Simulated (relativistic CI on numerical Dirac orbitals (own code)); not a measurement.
Calculated levels, Np33+

These numbers are calculated, not measured: Dirac-Coulomb-Breit CI, orbitals from a KLI potential per configuration, model QED, unscaled Slater integrals (own radial code, finite nucleus).

Configuration list (outside the closed core [Kr]): 4d10 4f14, 4d10 4f13 5s, 4d10 4f12 5s2, 4d10 4f13 5p, 4d10 4f12 5s 5p, 4d10 4f12 5p2, 4d10 4f13 5d, 4d10 4f12 5s 5d, 4d9 4f13 5s2, 4d9 4f14 5s, 4d10 4f12 5p 5d, 4d10 4f13 5f, 4d9 4f13 5s 5p, 4d10 4f13 6s, 4d9 4f14 5p, 4d10 4f12 5d2. Levels of other configurations are missing.

| No. | Configuration | Term | J | E (eV) | % | Next component (%) | jj configuration (%) |
| --- | --- | --- | --- | --- | --- | --- | --- |
| 1 | 4d10 4f14 | 1S | 0 | 0.000 | 100 |  | closed (100) |
| 2 | 4d10 4f13 5s | 3F° | 4 | 168.847 | 100 |  | 4f7/2^7 5s (100) |
| 3 | 4d10 4f13 5s | 1F° | 3 | 169.737 | 50 | 50 3F° | 4f7/2^7 5s (99) |
| 4 | 4d10 4f13 5s | 3F° | 2 | 181.065 | 100 |  | 4f5/2^5 4f7/2^8 5s (100) |
| 5 | 4d10 4f13 5s | 3F° | 3 | 181.848 | 50 | 50 1F° | 4f5/2^5 4f7/2^8 5s (99) |
| 6 | 4d10 4f13 5p | 3D | 3 | 239.848 | 58 | 27 3F | 4f7/2^7 5p1/2 (100) |
| 7 | 4d10 4f13 5p | 3G | 4 | 240.598 | 43 | 34 1G | 4f7/2^7 5p1/2 (100) |
| 8 | 4d10 4f13 5p | 3G | 3 | 252.298 | 75 | 17 1F | 4f5/2^5 4f7/2^8 5p1/2 (100) |
| 9 | 4d10 4f13 5p | 3F | 2 | 253.507 | 42 | 33 1D | 4f5/2^5 4f7/2^8 5p1/2 (100) |
| 10 | 4d10 4f13 5p | 3G | 5 | 320.354 | 100 |  | 4f7/2^7 5p3/2 (100) |
| 11 | 4d10 4f13 5p | 1D | 2 | 320.555 | 52 | 47 3D | 4f7/2^7 5p3/2 (98) |
| 12 | 4d10 4f13 5p | 1F | 3 | 322.053 | 43 | 38 3D | 4f7/2^7 5p3/2 (100) |
| 13 | 4d10 4f13 5p | 3F | 4 | 323.608 | 72 | 25 1G | 4f7/2^7 5p3/2 (100) |
| 14 | 4d10 4f13 5p | 3D | 1 | 330.866 | 100 |  | 4f5/2^5 4f7/2^8 5p3/2 (100) |
| 15 | 4d10 4f13 5p | 3G | 4 | 333.296 | 53 | 42 1G | 4f5/2^5 4f7/2^8 5p3/2 (100) |
| 16 | 4d10 4f13 5p | 3F | 2 | 334.383 | 56 | 29 3D | 4f5/2^5 4f7/2^8 5p3/2 (98) |
| 17 | 4d10 4f13 5p | 3F | 3 | 335.589 | 49 | 26 1F | 4f5/2^5 4f7/2^8 5p3/2 (100) |
| 18 | 4d10 4f12 5s2 | 3H | 6 | 346.200 | 95 | 4 1I | 4f7/2^6 (96) |
| 19 | 4d10 4f12 5s2 | 3F | 4 | 347.950 | 60 | 35 1G | 4f7/2^6 (99) |
| 20 | 4d10 4f12 5s2 | 1D | 2 | 353.595 | 52 | 26 3F | 4f7/2^6 (95) |
| 21 | 4d10 4f12 5s2 | 3H | 5 | 357.852 | 99 |  | 4f5/2^5 4f7/2^7 (99) |
| 22 | 4d10 4f12 5s2 | 3F | 4 | 359.822 | 35 | 34 1G | 4f5/2^5 4f7/2^7 (98) |
| 23 | 4d10 4f12 5s2 | 3F | 3 | 360.334 | 99 |  | 4f5/2^5 4f7/2^7 (99) |
| 24 | 4d10 4f12 5s2 | 3P | 0 | 362.763 | 69 | 30 1S | 4f7/2^6 (92) |
| 25 | 4d10 4f12 5s2 | 3P | 2 | 365.481 | 57 | 42 3F | 4f5/2^5 4f7/2^7 (88) |
| 26 | 4d10 4f12 5s2 | 1I | 6 | 366.994 | 95 | 4 3H | 4f5/2^5 4f7/2^7 (96) |
| 27 | 4d10 4f12 5s2 | 3P | 1 | 369.095 | 99 |  | 4f5/2^5 4f7/2^7 (99) |
| 28 | 4d10 4f12 5s2 | 3H | 4 | 371.114 | 65 | 30 1G | 4f5/2^4 4f7/2^8 (98) |
| 29 | 4d10 4f12 5s2 | 1D | 2 | 376.589 | 48 | 30 3F | 4f5/2^4 4f7/2^8 (92) |
| 30 | 4d10 4f12 5s2 | 1S | 0 | 389.639 | 69 | 30 3P | 4f5/2^4 4f7/2^8 (92) |
| 31 | 4f12(3H) 5s<4H> 5p | 5G° | 6 | 409.055 | 42 | 20 5H° | 4f7/2^6 5s 5p1/2 (97) |
| 32 | 4f12(1G) 5s<2G> 5p | 3G° | 4 | 410.993 | 21 | 20 5D° | 4f7/2^6 5s 5p1/2 (100) |
| 33 | 4f12(3H) 5s<4H> 5p | 3I° | 7 | 414.340 | 43 | 29 5H° | 4f7/2^6 5s 5p1/2 (96) |
| 34 | 4f12(3H) 5s<2H> 5p | 3I° | 6 | 414.500 | 26 | 23 3H° | 4f7/2^6 5s 5p1/2 (95) |
| 35 | 4f12(3H) 5s<2H> 5p | 3G° | 5 | 414.860 | 36 | 21 3H° | 4f7/2^6 5s 5p1/2 (95) |
| 36 | 4f12(3F) 5s<4F> 5p | 3G° | 5 | 416.150 | 37 | 18 5F° | 4f7/2^6 5s 5p1/2 (98) |
| 37 | 4f12(3F) 5s<2F> 5p | 3F° | 3 | 416.335 | 25 | 21 3G° | 4f7/2^6 5s 5p1/2 (98) |
| 38 | 4d10 4f12 5s 5p | 3F° | 4 | 416.383 | 23 | 21 3H° | 4f7/2^6 5s 5p1/2 (98) |
| 39 | 4f12(1D) 5s<2D> 5p | 3F° | 2 | 416.734 | 27 | 27 3D° | 4f7/2^6 5s 5p1/2 (95) |
| 40 | 4f12(3H) 5s<4H> 5p | 5I° | 5 | 421.268 | 28 | 19 3G° | 4f5/2^5 4f7/2^7 5s 5p1/2 (98) |
| 41 | 4f12(1D) 5s<2D> 5p | 3D° | 1 | 421.425 | 45 | 17 3P° | 4f7/2^6 5s 5p1/2 (92) |
| 42 | 4f12(1D) 5s<2D> 5p | 3F° | 3 | 421.797 | 27 | 21 3D° | 4f7/2^6 5s 5p1/2 (86) |
| 43 | 4f12(1D) 5s<2D> 5p | 3F° | 2 | 422.020 | 26 | 20 3P° | 4f7/2^6 5s 5p1/2 (93) |
| 44 | 4f12(1G) 5s<2G> 5p | 3G° | 4 | 422.855 | 23 | 14 5I° | 4f5/2^5 4f7/2^7 5s 5p1/2 (98) |
| 45 | 4f12(3F) 5s<4F> 5p | 5F° | 3 | 423.607 | 21 | 19 5G° | 4f5/2^5 4f7/2^7 5s 5p1/2 (90) |
| 46 | 4f12(1S) 5s<2S> 5p | 3P° | 0 | 425.862 | 51 | 44 5D° | 4f7/2^6 5s 5p1/2 (92) |
| 47 | 4d10 4f12 5s 5p | 3H° | 5 | 426.181 | 23 | 20 5G° | 4f5/2^5 4f7/2^7 5s 5p1/2 (97) |
| 48 | 4f12(3H) 5s<4H> 5p | 5I° | 6 | 426.324 | 31 | 26 3I° | 4f5/2^5 4f7/2^7 5s 5p1/2 (98) |
| 49 | 4d10 4f12 5s 5p | 3G° | 4 | 427.078 | 26 | 21 3H° | 4f5/2^5 4f7/2^7 5s 5p1/2 (97) |
| 50 | 4f12(3F) 5s<4F> 5p | 5F° | 2 | 427.536 | 27 | 19 3D° | 4f5/2^5 4f7/2^7 5s 5p1/2 (90) |
| 51 | 4f12(1G) 5s<2G> 5p | 3F° | 4 | 428.257 | 21 | 18 1G° | 4f5/2^5 4f7/2^7 5s 5p1/2 (95) |
| 52 | 4f12(3F) 5s<4F> 5p | 3G° | 5 | 428.441 | 26 | 22 3H° | 4f5/2^5 4f7/2^7 5s 5p1/2 (98) |
| 53 | 4f12(1G) 5s<2G> 5p | 3G° | 3 | 428.843 | 27 | 16 3F° | 4f5/2^5 4f7/2^7 5s 5p1/2 (94) |
| 54 | 4f12(3F) 5s<4F> 5p | 5G° | 4 | 428.998 | 31 | 24 3F° | 4f5/2^5 4f7/2^7 5s 5p1/2 (98) |
| 55 | 4f12(3F) 5s<2F> 5p | 3G° | 3 | 429.001 | 27 | 25 3F° | 4f5/2^5 4f7/2^7 5s 5p1/2 (97) |
| 56 | 4d10 4f13 5d | 3P° | 2 | 429.174 | 60 | 23 3D° | 4f7/2^7 5d3/2 (88) |
| 57 | 4f12(3F) 5s<2F> 5p | 3F° | 2 | 430.324 | 29 | 22 1D° | 4f5/2^5 4f7/2^7 5s 5p1/2 (91) |
| 58 | 4f12(1I) 5s<2I> 5p | 3K° | 6 | 430.469 | 42 | 29 3I° | 4f5/2^5 4f7/2^7 5s 5p1/2 (97) |
| 59 | 4f12(3P) 5s<4P> 5p | 5D° | 1 | 430.789 | 51 | 31 3P° | 4f7/2^6 5s 5p1/2 (75) |
| 60 | 4d10 4f13 5d | 3H° | 5 | 431.406 | 48 | 39 1H° | 4f7/2^7 5d3/2 (95) |
| 61 | 4f12(3P) 5s<4P> 5p | 5P° | 1 | 431.671 | 42 | 17 5D° | 4f5/2^5 4f7/2^7 5s 5p1/2 (82) |
| 62 | 4d10 4f13 5d | 3F° | 3 | 432.907 | 34 | 33 3D° | 4f7/2^7 5d3/2 (80) |
| 63 | 4d10 4f13 5d | 3G° | 4 | 434.087 | 43 | 26 3F° | 4f7/2^7 5d3/2 (96) |
| 64 | 4f12(3P) 5s<2P> 5p | 3D° | 2 | 434.215 | 24 | 20 5G° | 4f5/2^5 4f7/2^7 5s 5p1/2 (81) |
| 65 | 4f12(3P) 5s<4P> 5p | 3D° | 3 | 434.337 | 22 | 18 5D° | 4f5/2^5 4f7/2^7 5s 5p1/2 (78) |
| 66 | 4f12(1G) 5s<2G> 5p | 3H° | 4 | 434.550 | 34 | 34 5I° | 4f5/2^4 4f7/2^8 5s 5p1/2 (97) |
| 67 | 4f12(3P) 5s<2P> 5p | 3P° | 1 | 434.798 | 33 | 18 3S° | 4f5/2^5 4f7/2^7 5s 5p1/2 (85) |
| 68 | 4f12(1I) 5s<2I> 5p | 3H° | 6 | 435.068 | 42 | 32 3K° | 4f5/2^5 4f7/2^7 5s 5p1/2 (95) |
| 69 | 4f12(1I) 5s<2I> 5p | 3K° | 7 | 435.572 | 43 | 29 3I° | 4f5/2^5 4f7/2^7 5s 5p1/2 (96) |
| 70 | 4f12(1I) 5s<2I> 5p | 3I° | 5 | 436.444 | 36 | 32 3H° | 4f5/2^5 4f7/2^7 5s 5p1/2 (93) |

Energies count from the lowest computed level; ° marks odd parity. Percentages are summed over parent terms; the parents shown are those of the largest component, closed shells are left out there, and <> holds an intermediate term. Filled j subshells are mostly left out of the jj labels.

The mean weight of the leading LS term, summed over parents, in these 70 levels is 49 %, and that of the leading jj configuration (from the same eigenvectors) 95 %, so the LS labels are nominal.

At this charge energies of transitions that change n are usually good to better than 1 %, and those within a shell (Δn = 0) to a few per cent.

LS names give the leading component of a level, which can be under half, so a name can repeat, a term be missing and a line seem to break the LS rules.

Timing: the calculation behind this needed 1.3 s (wall time) on one thread (processor not recorded).
